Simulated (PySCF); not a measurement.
singlet silylene (H₂Si), singlet, geometry from GFN2-xTB; MP2/STO-3G (PySCF).

This input is right and runs as meant.

Here is a job for PySCF.
```python
from pyscf import gto, scf, mp

mol = gto.M(
    atom='''
Si   -0.006668   -0.002780    0.122759
H     0.047787    1.131724   -0.834069
H     0.045568   -1.092808   -0.884561
''',
    basis='sto-3g',
    charge=0,
    spin=0,
    verbose=4,
)

mf = scf.RHF(mol)
mf.kernel()

pt = mp.MP2(mf)
pt.kernel()
print('E(MP2) = %.10f' % pt.e_tot)
```

It converges to -286.69994 Eh.

Edit:
```diff
     spin=0,
+    unit='Bohr',
 )
```

### Question
Predict the outcome of the edited job.

### Answer
unit='Bohr' was typed over coordinates in ångström. The run ends without an error, but with the wrong result: -285.47439 Eh against -286.69994 Eh for the correct input (769.0 kcal/mol). Signs: nuclear repulsion 19.30 Eh in place of 10.21 Eh; MP2 correlation energy -0.0235 Eh in place of -0.0351 Eh.

Edit:
```diff
     atom='''
-Si   -0.006668   -0.002780    0.122759
-H     0.047787    1.131724   -0.834069
-H     0.045568   -1.092808   -0.884561
+Si   -0.01260115   -0.00525287    0.23198138
+H     0.09030468    2.13864818   -1.57616183
+H     0.08611127   -2.06510792   -1.67157746
 ''',
```

### Question
What does the program do after this edit?

### Answer
Coordinates in bohr were typed where the program reads ångström. The run ends without an error, but with the wrong result: -286.34230 Eh against -286.69994 Eh for the correct input (224.4 kcal/mol). Signs: nuclear repulsion 5.41 Eh in place of 10.21 Eh; MP2 correlation energy -0.1547 Eh in place of -0.0351 Eh.

Edit:
```diff
     atom='''
-Si   -0.006668   -0.002780    0.122759
-H     0.047787    1.131724   -0.834069
-H     0.045568   -1.092808   -0.884561
+Si   -0.00666824   -0.00277970    0.12275926
+H     0.04778718    1.13172388   -0.83406892
+H     0.01683812   -0.49329246   -0.33053472
 ''',
```

### Question
Predict the outcome of the edited job.

### Answer
Atom 3 was placed far too close to atom 1. The run ends without an error, but with the wrong result: -285.63656 Eh against -286.69994 Eh for the correct input (667.3 kcal/mol). Signs: nuclear repulsion 16.38 Eh in place of 10.21 Eh; MP2 correlation energy -0.0296 Eh in place of -0.0351 Eh.

Edit:
```diff
     atom='''
-Si   -0.006668   -0.002780    0.122759
-H     0.047787    1.131724   -0.834069
-H     0.045568   -1.092808   -0.884561
+Si   -0.00666824   -0.00277970    0.12275926
+H     0.04556812   -1.09280805   -0.88456070
 ''',
```

### Question
Predict the outcome of the edited job.

### Answer
The line of atom 2 (H) was lost. The program stops before any SCF cycle: `RuntimeError: Electron number 15 and spin 0 are not consistent`.
